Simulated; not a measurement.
**Cost against result**

The pair of F⁻ (SMILES [F-], atom 1) and C$_{2}$H$_{6}$O (SMILES COC, atoms 2–10), both closed shells, in one local arrangement (a lower one may exist), relaxed at PBE0-D4/def2-TZVPD:

```
10
angstrom
F -0.5341 -0.1563 -2.3721
C 1.1733 -0.2443 0.0603
O 0.3308 0.5909 0.8290
C -1.0261 0.3468 0.5166
H 1.1780 -1.2711 0.4689
H 2.1887 0.1582 0.1402
H 0.8263 -0.2750 -0.9900
H -1.3727 -0.5856 0.9980
H -1.6078 1.1785 0.9279
H -1.1564 0.2579 -0.5787
```

Interaction energies are counterpoise-corrected; the time is that of the whole pair.

Computed with an electronic-structure code (basis: as named in each row); correlated methods freeze the cores. B3LYP uses VWN-RPA correlation. Extrapolation: Hartree–Fock as exp(−7.88 √X), correlation as X^−2.97.

Times are rough, for one single point on 4 threads of a shared host (Arm Neoverse V2).

The estimate by CCSD(T) at an estimated basis limit (MP2 extrapolated from triple and quadruple zeta, plus CCSD(T) − MP2 in triple zeta) is -15.61 kcal/mol.

```csv
method,basis,time (s),interaction energy (kcal/mol),method less estimate
HF,STO-3G,under 1,-5.99,9.62
PBE-D4,STO-3G,under 1,-5.23,10.38
SPW92,def2-SVP,under 1,-23.26,-7.65
B3LYP-D4,6-31G,under 1,-19.50,-3.89
PBE-D4,def2-SVP,under 1,-17.87,-2.26
PBE0-D4,def2-SVP,under 1,-18.08,-2.47
BLYP-D4,def2-TZVPPD,2,-14.93,0.68
revPBE-D4,def2-TZVPPD,2,-14.80,0.81
PBE0-D4,def2-TZVPPD,2,-16.30,-0.69
B3LYP-D4,def2-TZVPPD,2,-15.61,0.00
HSE06-D4,def2-TZVPPD,2,-16.27,-0.65
PBE-D4,def2-TZVPPD,2,-16.14,-0.53
wB97M-V,def2-SVP,2,-16.61,-1.00
CCSD(T),def2-SVP,2,-12.62,2.99
r2SCAN-D4,def2-TZVPPD,3,-16.61,-0.99
B2PLYP,def2-TZVPPD,4,-14.32,1.29
wB97X-V,def2-TZVPPD,6,-15.33,0.29
wB97M-V,def2-TZVPPD,6,-15.61,0.00
B97M-V,def2-TZVPPD,7,-15.84,-0.23
MP2,def2-QZVPPD,18,-14.62,0.99
CCSD(T),def2-TZVPPD,140,-14.63,0.98
```

T1 diagnostic: at most 0.023.
